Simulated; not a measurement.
Reactions of `BN([SiH3])[SiH2]C`.

Isolated molecules relaxed with PBE0-D4/def2-TZVP; ΔE leaves out vibrations. CBS: MP2 limit from def2 TZ/QZ plus the TZ coupled-cluster correction, frozen cores. This one scheme is used for every species. DFT in def2-TZVPP. For Br, Ga outer-core shells are correlated without core-valence functions, which leaves a few kJ/mol of doubt a bond. Scalar relativity is left out up to krypton. One conformer a species, not always the lowest. Close contacts that the SMILES don't draw, and that count in the energies: Cl···B 2.25 Å in `B[SiH2][SiH](C)Cl`.

| reaction | B2PLYP (kJ/mol) | PBE0-D4 (kJ/mol) | PBE-D4 (kJ/mol) | CCSD(T)/CBS(def2) (kJ/mol) |
| --- | --- | --- | --- | --- |
| `BN([SiH3])[SiH2]C` + `CC` → `BC` + `C[SiH2]N(C)[SiH3]` | 165 | 161 | 161 | 165 |
| `BN([SiH3])[SiH2]C` + H₂ → `BN([SiH3])[SiH3]` + CH₄ | -26 | -18 | -16 | -18 |
| `BN([SiH3])[SiH2]C` + `[OH][Ga]([Br])[Br]` → `[SiH3][O][Ga]([Br])[Br]` + `BN[SiH2]C` | -62 | -52 | -48 | -56 |
| `BN([SiH3])[SiH2]C` → `B[SiH2][SiH](C)N` | 207 | 181 | 170 | 204 |
| `BN([SiH3])[SiH2]C` + `CCNC` → `BN(C)CC` + `C[SiH2]N[SiH3]` | -28 | -28 | -29 | -28 |
| `BN([SiH3])[SiH2]C` → `CBN([SiH3])[SiH3]` | 7 | 5 | 4 | 8 |
| `BN([SiH3])[SiH2]C` + `C[SiH2][SiH](C)Cl` → `B[SiH2][SiH](C)Cl` + `C[SiH2]N(C)[SiH3]` | 239 | 217 | 209 | 233 |
| `BN([SiH3])[SiH2]C` → `BN(C)[SiH3]` + `[SiH2]` | 349 | 364 | 351 | 359 |
| `BN([SiH3])[SiH2]C` + `BNCC` → `BN(B)CC` + `C[SiH2]N[SiH3]` | 29 | 33 | 37 | 29 |
| `BN([SiH3])[SiH2]C` + `N[SiH2]F` → `C[SiH2]N[SiH2]F` + `BN[SiH3]` | -14 | -11 | -11 | -10 |

Largest T1 diagnostic: 0.014, for `[SiH2]`.

Wall-clock times of runs on species here (2 to 16 atoms): PBE-D4/def2-TZVPP single point (24 runs), 0.1 to 12 s each on 2 to 4 threads, plus one NVIDIA H100 GPU for 4 of the runs; PBE0-D4/def2-TZVP vibrational analysis (20 runs), 0.15 s to 17 min each on 2 to 4 threads, plus one NVIDIA H100 GPU for 4 of the runs. They ran on various AMD EPYC, Arm Neoverse and Intel Xeon processors (where recorded). Some hosts and some GPUs were shared, so the times are rough. The program was a development build.
